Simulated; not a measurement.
Reactions of `C[CH2][Ge][NH2]`.

Computed with an electronic-structure code on PBE0-D4/def2-TZVP structures; ΔE is electronic, products minus reactants. CBS: MP2 limit from def2 TZ/QZ plus the TZ coupled-cluster correction, frozen cores. This one scheme is used for every species. DFT in def2-TZVPP. def2 core potentials past Kr. For Ge, In, Sn outer-core shells are correlated without core-valence functions, which leaves a few kJ/mol of doubt a bond. Scalar relativity is left out up to krypton. Each species was taken in one conformer, which may not be the lowest.

```csv
reaction,ωB97X-V (eV),PBE-D4 (eV),B2PLYP (eV),MP2/CBS(def2) (eV),CCSD(T)/CBS(def2) (eV)
`C[CH2][Ge][NH2]` + H₂ → `[NH2][GeH]` + `CC`,-0.44,-0.37,-0.47,-0.25,-0.35
`C[CH2][Ge][NH2]` + `CBS` → `CBSCC` + `[NH2][GeH]`,0.25,0.25,0.27,0.33,0.31
`C[CH2][Ge][NH2]` + `[NH2][Sn][OH]` → `C[O][Sn][NH2]` + `[CH3][Ge][NH2]`,0.40,0.40,0.40,0.52,0.46
`C[CH2][Ge][NH2]` + `[OH][In]([OH])[SH]` → `C[O][In]([OH])[SH]` + `[CH3][Ge][NH2]`,0.48,0.51,0.49,0.61,0.55
`C[CH2][Ge][NH2]` + H–F → `[NH2][Ge][F]` + `CC`,-1.60,-1.50,-1.62,-1.38,-1.40
`C[CH2][Ge][NH2]` + `N=C=CO` → `CCN=C=CO` + `[NH2][GeH]`,0.29,0.32,0.30,0.41,0.38
```

Largest T1 diagnostic: 0.017, for `C[O][Sn][NH2]`.

Wall times of runs on species here (2 to 14 atoms): PBE-D4/def2-TZVPP single point (15 runs), 0.1 to 4 s each; PBE0-D4/def2-TZVP vibrational analysis (12 runs), 0.15 s to 2.9 min each. They ran on 2 to 4 threads of various AMD EPYC, Arm Neoverse and Intel Xeon processors (where recorded). Some hosts were shared with other jobs. The program was a development build.
